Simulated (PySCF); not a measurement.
# Correlation energy of Po⁴¹⁺ (polonium, charge +41)

Starting occupation: [Kr] 4d7, 4d3/2 with m_j = -3/2, -1/2, +1/2, +3/2, 4d5/2 with m_j = +1/2, +3/2, +5/2. Computed with PySCF 2.14 in an uncontracted even-tempered set (16 s from 5 bohr⁻², ratio 2.8; 14 p from 6.5 bohr⁻², ratio 2.8; 9 d from 6.5 bohr⁻², ratio 2.8; 3 f from 28 bohr⁻², ratio 3), with X2C-1e with screened-nucleus spin-orbit coupling, Gaussian nucleus. Frozen: [Ar] 3d10; 15 electrons correlated; the 90 highest virtual spinors left out.

MP2 pair energies summed by pair of shells (mhartree):

```json
{"pair": "4d3/2-4p3/2", "energy": "-58.17", "share (%)": "17.7"}
{"pair": "4d5/2-4p3/2", "energy": "-57.01", "share (%)": "17.4"}
{"pair": "4d3/2-4d5/2", "energy": "-53.81", "share (%)": "16.4"}
{"pair": "4d3/2-4d3/2", "energy": "-35.92", "share (%)": "11.0"}
{"pair": "4p3/2-4p3/2", "energy": "-21.60", "share (%)": "6.6"}
{"pair": "4p1/2-4p3/2", "energy": "-15.70", "share (%)": "4.8"}
{"pair": "4p3/2-4s1/2", "energy": "-13.77", "share (%)": "4.2"}
{"pair": "4d3/2-4s1/2", "energy": "-13.76", "share (%)": "4.2"}
{"pair": "4d3/2-4p1/2", "energy": "-13.03", "share (%)": "4.0"}
{"pair": "4d5/2-4d5/2", "energy": "-11.36", "share (%)": "3.5"}
{"pair": "4d5/2-4p1/2", "energy": "-10.07", "share (%)": "3.1"}
{"pair": "4d5/2-4s1/2", "energy": "-9.63", "share (%)": "2.9"}
{"pair": "4p1/2-4s1/2", "energy": "-6.50", "share (%)": "2.0"}
{"pair": "4p1/2-4p1/2", "energy": "-4.26", "share (%)": "1.3"}
{"pair": "4s1/2-4s1/2", "energy": "-3.21", "share (%)": "1.0"}
```

Total MP2 correlation energy: -327.79 mhartree.

At this charge the one-electron X2C treatment keeps the bare 1/r₁₂, with no two-electron picture change or Breit term. The effect here is smaller than on the frozen 1s shell.

Timing: the PySCF run behind this took 0.53 s on one thread of AMD EPYC 7B13. The host was shared with other jobs, which can slow a run. Work shared with other runs, such as the integrals, isn't counted.
